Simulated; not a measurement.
CH3NS, SMILES `N[C]S` (charge 0, multiplicity 1).

Z-matrix (Å, degrees):
```
N
H 1 1.0077
C 1 1.3090 2 119.24
H 1 1.0199 2 115.83 3 179.93
S 3 1.6855 1 117.87 2 -180.00
H 5 1.3743 3 104.63 1 -0.22
```
Charge 0, multiplicity 1.

Problem. Give the natural occupations of the active orbitals, the CASSCF energy and the corrected energy for frozen-core fic-MRCISD+Q@CASSCF(6e,6o)/cc-pVTZ // PBE0-D3(BJ)/def2-TZVP run with an electronic-structure code.

Solution. 
- natural occupations: 1.98, 1.98, 1.97, 0.03, 0.02, 0.02
- CASSCF energy: -491.6625 Ha
- corrected energy: -492.1608 Ha
- weight of the reference: 0.876
